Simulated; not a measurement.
**Cost against result**

The pair of C4H4S (SMILES c1ccsc1, atoms 1–9) and C3H6O2 (SMILES COC(C)=O, atoms 10–20), both closed shells, in one local arrangement (a lower one may exist), relaxed at PBE0-D4/def2-TZVP:

```
20
angstrom
C -0.2861 -0.5791 -3.3316
C -1.0663 0.4025 -2.6694
C -0.4399 0.9182 -1.5737
S 1.0958 0.2110 -1.3508
C 0.9158 -0.7867 -2.7224
H -0.6020 -1.1072 -4.2216
H -2.0512 0.7133 -2.9918
H -0.7915 1.6582 -0.8714
H 1.7018 -1.4674 -3.0112
C -1.4043 -0.9088 1.6176
O -0.0983 -0.7081 2.1509
C 0.3664 0.5435 2.0858
C 1.7652 0.6310 2.6103
O -0.2676 1.4648 1.6410
H -2.1258 -0.2593 2.1151
H -1.4146 -0.7004 0.5467
H -1.6414 -1.9542 1.8021
H 1.8692 0.0644 3.5356
H 2.0322 1.6735 2.7645
H 2.4428 0.1910 1.8746
```

Interaction energies are counterpoise-corrected; the time is that of the whole pair.

Computed with an electronic-structure code (basis: as named in each row); correlated methods freeze the cores. B3LYP uses VWN-RPA correlation. Extrapolation: Hartree–Fock as exp(−7.88 √X), correlation as X^−2.97.

Times are rough, for one single point on 10 threads of a shared host (AMD EPYC 7R13), with one NVIDIA H100 (or a share of it) where marked.

The estimate by CCSD(T) at an estimated basis limit (MP2 extrapolated from triple and quadruple zeta, plus CCSD(T) − MP2 in triple zeta) is -3.93 kcal/mol.

```json
{"method": "HF", "basis": "STO-3G", "time (s)": "under 1", "interaction energy (kcal/mol)": "0.94", "method less estimate": "4.87"}
{"method": "PBE-D4", "basis": "STO-3G", "time (s)": "under 1", "interaction energy (kcal/mol)": "-2.77", "method less estimate": "1.16"}
{"method": "SPW92", "basis": "def2-SVP", "time (s)": "under 1", "interaction energy (kcal/mol)": "-4.25", "method less estimate": "-0.32"}
{"method": "B3LYP-D4", "basis": "6-31G", "time (s)": "under 1", "interaction energy (kcal/mol)": "-4.33", "method less estimate": "-0.40"}
{"method": "PBE-D4", "basis": "def2-SVP", "time (s)": "1", "interaction energy (kcal/mol)": "-3.71", "method less estimate": "0.22"}
{"method": "PBE0-D4", "basis": "def2-SVP", "time (s)": "1", "interaction energy (kcal/mol)": "-3.85", "method less estimate": "0.08"}
{"method": "PBE-D4", "basis": "def2-TZVPPD", "time (s)": "2 (H100)", "interaction energy (kcal/mol)": "-4.00", "method less estimate": "-0.07"}
{"method": "revPBE-D4", "basis": "def2-TZVPPD", "time (s)": "2 (H100)", "interaction energy (kcal/mol)": "-3.96", "method less estimate": "-0.03"}
{"method": "BLYP-D4", "basis": "def2-TZVPPD", "time (s)": "2 (H100)", "interaction energy (kcal/mol)": "-4.01", "method less estimate": "-0.08"}
{"method": "PBE0-D4", "basis": "def2-TZVPPD", "time (s)": "2 (H100)", "interaction energy (kcal/mol)": "-4.02", "method less estimate": "-0.09"}
{"method": "HSE06-D4", "basis": "def2-TZVPPD", "time (s)": "2 (H100)", "interaction energy (kcal/mol)": "-3.96", "method less estimate": "-0.03"}
{"method": "r2SCAN-D4", "basis": "def2-TZVPPD", "time (s)": "2 (H100)", "interaction energy (kcal/mol)": "-3.83", "method less estimate": "0.10"}
{"method": "B3LYP-D4", "basis": "def2-TZVPPD", "time (s)": "2 (H100)", "interaction energy (kcal/mol)": "-4.17", "method less estimate": "-0.24"}
{"method": "CCSD(T)", "basis": "def2-SVP", "time (s)": "3 (H100)", "interaction energy (kcal/mol)": "-1.70", "method less estimate": "2.23"}
{"method": "B97M-V", "basis": "def2-TZVPPD", "time (s)": "3 (H100)", "interaction energy (kcal/mol)": "-3.85", "method less estimate": "0.08"}
{"method": "wB97X-V", "basis": "def2-TZVPPD", "time (s)": "3 (H100)", "interaction energy (kcal/mol)": "-3.95", "method less estimate": "-0.02"}
{"method": "wB97M-V", "basis": "def2-TZVPPD", "time (s)": "3 (H100)", "interaction energy (kcal/mol)": "-3.97", "method less estimate": "-0.04"}
{"method": "B2PLYP", "basis": "def2-TZVPPD", "time (s)": "3 (H100)", "interaction energy (kcal/mol)": "-1.77", "method less estimate": "2.16"}
{"method": "wB97M-V", "basis": "def2-SVP", "time (s)": "4", "interaction energy (kcal/mol)": "-3.67", "method less estimate": "0.26"}
{"method": "MP2", "basis": "def2-QZVPPD", "time (s)": "6 (H100)", "interaction energy (kcal/mol)": "-4.20", "method less estimate": "-0.27"}
{"method": "CCSD(T)", "basis": "def2-TZVPPD", "time (s)": "43 (H100)", "interaction energy (kcal/mol)": "-3.56", "method less estimate": "0.37"}
```

No T1 diagnostic of these runs exceeds 0.015. The restricted Hartree–Fock reference is unstable towards an unrestricted one at one or more of these structures.
